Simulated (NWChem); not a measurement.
|  | SMILES | formula | geometry optimised at |
|---|---|---|---|
| A | [OH][InH][Cl] | InH2OCl | PBE0/def2-SVP |
| B | CS[Se]O | CH4OSSe | PBE-D3(BJ)/def2-SVP |
| C | [Se](O)O | H2SeO2 | PBE0/def2-SVP |
| D | [OH][Cd][SiH3] | CdSiH4O | PBE0/def2-SVP |

Q: Rank by dipole moment, lowest first, as NWChem gives it at KT2/def2-SVP; def2 core potentials past Kr. Flexible species stand in one conformer each, which need not be the lowest.

A: B (0.71 D), D (1.36 D), C (2.82 D), A (3.45 D)
